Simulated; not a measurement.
All-electron atom: neutral holmium in [Xe] 4f11 6s2.

All-electron calculation, scalar-relativistic Kohn-Sham, exchange-only B88, spin-polarised, spherical densities, point nucleus; open shells are filled with parallel spins first (spin-orbit coupling, left out, can overturn this in heavy ions). Program: a radial shooting solver on a logarithmic mesh with Libxc functionals.

Energy parts (hartree):
part                   energy
total             -12613.7233
kinetic            13647.0390
electron-nucleus  -30919.3331
Hartree             4926.1451
exchange            -267.5744

Orbitals (lengths in bohr, moments of r in powers of bohr; r(90%) holds 90 % of the orbital's charge):
orbital  occ.  eigenvalue (hartree)  r(90%)      <r^2>      <r>
1s up       1             -2039.819  0.0376  0.0005880  0.02074
1s down     1             -2039.819  0.0376  0.0005880  0.02074
2s up       1             -341.1589   0.136   0.009167  0.08808
2s down     1             -341.1579   0.136   0.009167  0.08808
2p up       3             -302.2222   0.127   0.007440  0.07806
2p down     3             -302.2214   0.127   0.007439  0.07806
3s up       1             -76.17903   0.337    0.06039   0.2299
3s down     1             -76.13211   0.337    0.06035   0.2298
3p up       3             -64.28375   0.342    0.06074   0.2289
3p down     3             -64.23695   0.342    0.06068   0.2288
3d up       5             -49.19092   0.323    0.05075   0.2079
3d down     5             -49.15514   0.323    0.05068   0.2078
4s up       1             -15.05451   0.745     0.3038   0.5188
4s down     1             -14.95022   0.745     0.3039   0.5188
4p up       3             -11.13999   0.800     0.3443   0.5500
4p down     3             -11.03698   0.801     0.3444   0.5502
4d up       5              -5.85547   0.897     0.4128   0.5962
4d down     5              -5.75403   0.898     0.4136   0.5967
5s up       1              -1.83956    1.84      1.827    1.273
5s down     1              -1.78715    1.86      1.855    1.283
5p up       3              -0.93287    2.24      2.629    1.517
5p down     3              -0.89540    2.27      2.694    1.535
6s up       1              -0.11899    6.18      19.47    4.116
4f up       7              -0.11886    1.47     0.9900   0.8436
6s down     1              -0.11623    6.28      20.05    4.176
4f down     4              -0.03109    1.58      1.182   0.8908

The highest occupied level is 4f down at -0.846 eV. Spin moment in Bohr magnetons: 3.

The calculation behind this took 0.9 s (wall time) on one thread (processor not recorded).
